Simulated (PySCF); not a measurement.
This PySCF input asks for the NMR shieldings of SMILES BC1=C[SiH2]C(SC)=CC1, C6H11BSSi; the geometry comes from GFN2-xTB.

```python
import basis_set_exchange as bse
import numpy as np
from pyscf import gto, dft
from pyscf.prop import nmr

atoms = """
B    -3.582857   -0.049752   -0.246173
C    -2.034682   -0.028492   -0.196031
C    -1.353150    1.095418   -0.489816
Si    0.506259    1.275433   -0.432937
C     1.019421   -0.522914   -0.269340
S     2.686748   -1.035872   -0.609029
C     3.650212    0.381177   -0.003475
C     0.122830   -1.474929   -0.010798
C    -1.341519   -1.298338    0.232410
H    -4.180619   -0.984055    0.126593
H    -4.161741    0.880046   -0.654363
H    -1.926689    1.962855   -0.789205
H     1.028185    1.886465   -1.662678
H     0.941808    2.064762    0.731305
H     3.447433    0.531052    1.052227
H     4.693876    0.119614   -0.148312
H     3.406017    1.272857   -0.571844
H     0.452639   -2.507137    0.045673
H    -1.519200   -1.416378    1.310534
H    -1.860121   -2.141135   -0.237169
"""
names = dict.fromkeys(["B", "C", "Si", "S", "H"], "pcSseg-1")
basis = {el: gto.basis.parse(bse.get_basis(n, elements=[el], fmt="nwchem")) for el, n in names.items()}
mol = gto.M(atom=atoms, basis=basis, charge=0, verbose=0)
mf = dft.RKS(mol, xc="PBE0")
mf.grids.level = 2
mf.grids.alignment = dft.numint.BLKSIZE   # the property module wants whole blocks of grid points
mf.conv_tol = 1e-9
mf.kernel()

calc = nmr.RKS(mf)   # GIAO
C = mf.mo_coeff
Co = C[:, mf.mo_occ > 0]
resp = mf.gen_response(singlet=True, hermi=2)
def vind(x):   # induced exchange potential for any number of trial vectors
    d = np.einsum("pi,xij,qj->xpq", C, 2 * x.reshape(-1, C.shape[1], Co.shape[1]), Co, optimize=True)
    return np.einsum("xpq,pi,qj->xij", resp(d - d.transpose(0, 2, 1)), C, Co, optimize=True).ravel()
mo1, _ = nmr.rhf.solve_mo1(calc, with_cphf=vind)
sigma = calc.kernel(mo1)
for i, s in enumerate(sigma):   # ppm
    w = np.linalg.eigvalsh((s + s.T) / 2)
    print("%2d %-2s iso %8.1f  s11 %8.1f  s22 %8.1f  s33 %8.1f" % (i, mol.atom_pure_symbol(i), w.mean(), *w))
```

**Question.** What does it print?

**Answer.** 
```
 0 B  iso     26.2  s11    -28.5  s22     -7.2  s33    114.2
 1 C  iso     11.8  s11   -116.6  s22    -30.2  s33    182.1
 2 C  iso     23.1  s11    -85.7  s22    -10.2  s33    165.2
 3 Si iso    425.9  s11    398.3  s22    432.2  s33    447.1
 4 C  iso     48.9  s11    -46.3  s22     42.1  s33    151.0
 5 S  iso    454.5  s11    276.1  s22    383.1  s33    704.4
 6 C  iso    166.5  s11    152.1  s22    162.4  s33    184.9
 7 C  iso     39.2  s11    -76.6  s22     49.4  s33    144.9
 8 C  iso    142.9  s11    121.5  s22    145.8  s33    161.4
 9 H  iso     24.8  s11     18.9  s22     27.0  s33     28.6
10 H  iso     24.9  s11     19.2  s22     27.3  s33     28.2
11 H  iso     24.0  s11     21.4  s22     23.6  s33     27.0
12 H  iso     26.7  s11     23.0  s22     26.0  s33     31.3
13 H  iso     26.9  s11     23.4  s22     25.9  s33     31.4
14 H  iso     29.3  s11     24.9  s22     27.3  s33     35.7
15 H  iso     29.7  s11     24.9  s22     26.5  s33     37.7
16 H  iso     29.2  s11     23.9  s22     28.4  s33     35.1
17 H  iso     24.6  s11     21.1  s22     23.1  s33     29.6
18 H  iso     28.0  s11     24.3  s22     26.6  s33     33.2
19 H  iso     28.0  s11     23.1  s22     27.5  s33     33.3
```

These numbers come from an equivalent density-fitted implementation of the same equations, which agrees with the script to about 0.01 ppm for H and up to a few tenths of a ppm for heavy atoms, so last digits may differ.

Size and cost of the density-fitted run: 222 basis functions, 92 s wall time on 1 thread of an Arm Neoverse N1, shared host; peak memory 1.1 GiB.
